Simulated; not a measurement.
The gradient vanishes at this geometry of C(OH)2.

```xyz
5

C      0.0000     0.0000     0.0000
O      0.0512     0.0000     1.2656
H     -0.8974     0.0000     1.7947
O     -0.0512     0.0000    -1.2656
H      0.8974     0.0000    -1.7947
```
Charge 0, spin multiplicity 1.

### Question
Minimum or saddle, according to PBE/def2-TZVP, restricted?

### Answer
First-order saddle, 1576i cm⁻¹. Harmonic wavenumbers (cm⁻¹): 1576i, 444, 582, 695, 950, 1342, 1571, 1886, 2015. The lowest imaginary mode moves mainly H3, H5, C1. Stepping along it and relaxing lowers the energy by 4.59 eV: the bonds are kept, in a shape that is bent, 108° (that point against this one: H–O 0.97/1.00 against 1.09 Å; C–O 1.32/1.35 against 1.27 Å; sorted bond angles differing by up to 72°), and the point group is then Cs (minimum).
